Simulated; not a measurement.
A geometry optimisation was started from the structure below. PbH3, start shape: T-shaped.

```xyz
4

Pb    -0.4666     0.0000     0.0000
H     -0.4666     0.0000     1.8665
H     -0.4666     0.0000    -1.8665
H      1.3999     0.0000     0.0000
```
Charge 0, spin multiplicity 2.

Calculation: frozen-core CCSD(T)/def2-TZVP with def2 ECPs, unrestricted.

After 5 energy evaluations the energy has fallen by 0.134 eV and the intended bonds are there, in a shape that is T-shaped. The end point (C2v): first-order saddle, 1101i cm⁻¹. The lowest imaginary mode moves mainly H2, H3. The symmetry of the start probably held the run here.
Followed downhill from there, the structure relaxes by a further 1.43 eV and now the bonds are those of the previous point, in a shape that is pyramidal, angles summing to 327° (now against before: H–Pb 1.77 against 1.83/2.01 Å; sorted bond angles differing by up to 69°, perhaps another electronic state). The end point (C3v): minimum.

Final distances Pb1–H2 1.774 Å, Pb1–H3 1.774 Å, Pb1–H4 1.774 Å; angles at Pb1 109, 109, 109°.

At the end point <S²> of the reference = 0.76. Frozen orbitals beyond the core potentials: 4. Spin–orbit coupling is left out, which matters for heavy atoms. Bonds are judged by distance (1.2 times the sum of covalent radii, 1.32 for bridging hydrogen, 1.5 where pieces are held stiffly; atoms across a flat four-ring of two O, N, S or halogen bridges, and doubly bridged s-block atoms, are not joined).
